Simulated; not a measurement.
Bk88+, 9 electrons, occupied as [He] 2s2 2p5. Method: scalar-relativistic Kohn-Sham, PBE, spin-polarised, spherical densities, finite nucleus; open shells are filled with parallel spins first (spin-orbit coupling, left out, can overturn this in heavy ions); Fermi nuclear charge, rms radius 5.82 fm (estimated from 0.836 A^(1/3) + 0.57 fm); computed with a radial shooting solver on a logarithmic mesh with Libxc functionals.

Normalised radial functions P(r) = r R(r), r in bohr:

| r | 1s down | 2s up |
|---|---|---|
| 0.001188 | 3.8772 | 1.5351 |
| 0.00144 | 4.3383 | 1.7057 |
| 0.001731 | 4.8075 | 1.8742 |
| 0.002081 | 5.2968 | 2.0427 |
| 0.002501 | 5.7956 | 2.2041 |
| 0.003006 | 6.2893 | 2.3485 |
| 0.003642 | 6.7774 | 2.4669 |
| 0.004378 | 7.1924 | 2.5322 |
| 0.005263 | 7.5243 | 2.5293 |
| 0.006326 | 7.7372 | 2.4339 |
| 0.007604 | 7.7935 | 2.2199 |
| 0.009213 | 7.6472 | 1.8422 |
| 0.01107 | 7.2833 | 1.3108 |
| 0.01331 | 6.6910 | 0.6045 |
| 0.016 | 5.8865 | -0.2655 |
| 0.01939 | 4.8717 | -1.3038 |
| 0.0233 | 3.8114 | -2.3443 |
| 0.02801 | 2.7651 | -3.3141 |
| 0.03367 | 1.8322 | -4.0751 |
| 0.04047 | 1.0888 | -4.4916 |
| 0.04904 | 0.5500 | -4.4603 |
| 0.05895 | 0.2433 | -3.9792 |
| 0.07085 | 0.0890 | -3.1630 |
| 0.08517 | 0.0259 | -2.2052 |
| 0.1024 | 0.0057 | -1.3204 |
| 0.124 | 0.0008 | -0.6386 |
| 0.1491 | 0.0001 | -0.2559 |
| 0.1792 | 0.0000 | -0.0794 |

1s down: eigenvalue -142118 eV, 0 radial nodes, <r> = 0.0126 bohr, 90 % of the charge inside 0.0234 bohr. 2s up: eigenvalue -34577 eV, 1 radial node at r = 0.0152 bohr, <r> = 0.0520 bohr, 90 % of the charge inside 0.0812 bohr.

Timing: the run behind this took 0.07 s (wall time) on one thread (processor not recorded).
